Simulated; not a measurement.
Two isomers of CH6AlFSi: A = `F[SiH2][CH2][AlH2]`, B = `F[CH]([AlH2])[SiH3]`.

Computed with an electronic-structure code on PBE0-D4/def2-TZVP structures; ΔE is electronic, products minus reactants. CCSD(T)/CBS adds triple-zeta CCSD(T) − MP2 to the extrapolated MP2 energy (def2 sets, frozen cores). DFT in def2-TZVPP. B3LYP here is the variant with VWN-RPA as its local correlation; programs differ in this. Each species was taken in one conformer, which may not be the lowest.

Which isomer does CCSD(T)/CBS put lower? Give the gap. (Estimate.)

The calculation gave: A, by 281.4 kJ/mol.

Give E(B) − E(A) in kJ/mol with ωB97M-V, HF/def2-TZVPP, CCSD(T)/def2-TZVPP, CCSD/def2-TZVPP, B3LYP, PBE0-D4, B3LYP-D4. (An estimate is asked.)

The calculation gave: ωB97M-V 272.7, HF/def2-TZVPP 282.7, CCSD(T)/def2-TZVPP 278.4, CCSD/def2-TZVPP 280.2, B3LYP 266.4, PBE0-D4 267.1, B3LYP-D4 265.4. None reverses the order clearly.

Does the order hold for the free energy at 298.15 K (harmonic terms from PBE0-D4)? (An estimate is asked.)

Computed: Yes: G(B) − G(A) = +274.5 kJ/mol, for one conformer each. Modes under 60 cm⁻¹, often nearly free rotors, make the harmonic entropy too high.

Largest T1 diagnostic: 0.012.

From PBE to PBE0 (25 % exact exchange), in def2-TZVPP and without D4, E(B) − E(A) moves by +11.9 kJ/mol. Leaving LDA and LC-ωPBE aside and taking each functional with its dispersion term where it has one, the values, not all of them listed here, spread over 30.8 kJ/mol, from revPBE-D4 to PBE-QIDH.

Wall-clock times of runs on species here (10 atoms): revPBE-D4/def2-TZVPP single point (2 runs), 3.1 to 3.2 s each; PBE0-D4/def2-TZVPP single point (2 runs), 4.3 to 4.5 s each; wB97M-V/def2-TZVPP single point (2 runs), 17 to 18 s each; PBE0-D4/def2-TZVP vibrational analysis (2 runs), 2.9 to 3 min each. They ran on 2 threads of Arm Neoverse V1. The hosts were shared, and the program was a development build.
